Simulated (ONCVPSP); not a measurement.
## Building the ONCV potential for americium (Am) (Wu-Cohen, scalar-relativistic).

* Element: Am (Z = 95)
* Generator: ONCVPSP 4.0.1
* Type: optimised norm-conserving Vanderbilt (ONCV)
* Functional: Wu-Cohen
* Relativity: scalar-relativistic
* Frozen core: [Xe] 4f14 5d10
* Valence charge: 17
* Reference configuration: 5f7 6s2 6p6 7s2
* Partial waves: 6s+7s: rc 2.50 bohr, ncon 5, nbas 8, qcut 5.8 1/bohr, 3 projectors, debl 2.2 Ha; 6p: rc 2.30 bohr, ncon 4, nbas 7, qcut 4.8 1/bohr, 2 projectors, debl 3.3 Ha; d scattering state at 0.17 Ha: rc 2.25 bohr, ncon 3, nbas 6, qcut 3.6 1/bohr, 2 projectors, debl 3.8 Ha; 5f: rc 1.20 bohr, ncon 4, nbas 8, qcut 8.4 1/bohr, 1 projector
* Local potential: polynomial inside 1.05 bohr (lpopt 5, dvloc0 1 Ha)
* Core correction: Teter function, fcfact 2, rcfact 1.1

In the d channel the program set the typed energies aside and used 0.050, 3.850 Ha.

Poles of the logarithmic derivatives, all-electron (AE) and pseudo (PS). Narrow ghost or core levels that the grid stepped over were put in at their known energies. s: poles at -1.8, 2.4 (AE) and -1.8, 2.4 (PS) Ha. p: poles at -0.3, 4.9 (AE) and -1.4, -0.3, 4.8 (PS) Ha. d: poles at 1.5 (AE) and 1.5, 3.5 (PS) Ha. f: poles at 2.8 (AE) and 2.9 (PS) Ha. Test radii: s 2.54, p 2.34, d 2.28, f 1.22 bohr.

- Cutoffs needed: 176 Ha and 203 Ha (the cutoffs (Ha) at which the residual kinetic energy of the hardest occupied pseudo-wave falls to 1 and 0.1 mHa per electron)
- Ghost test: ghosts flagged at negative energy: s at -272.0 eV, p at -39.0 eV; GHOST(+) flagged for d at 94.4 eV; a true bound ghost makes a file unfit for plane-wave use
- Configuration tests: 1 of 4 tests not solved or not reliable
- rms error of d²Exc/dni dnj: 4.99 mHa without and 3.72 mHa with the model core

The ONCVPSP run behind this took 5.1 s (wall time) on one thread (processor not recorded).
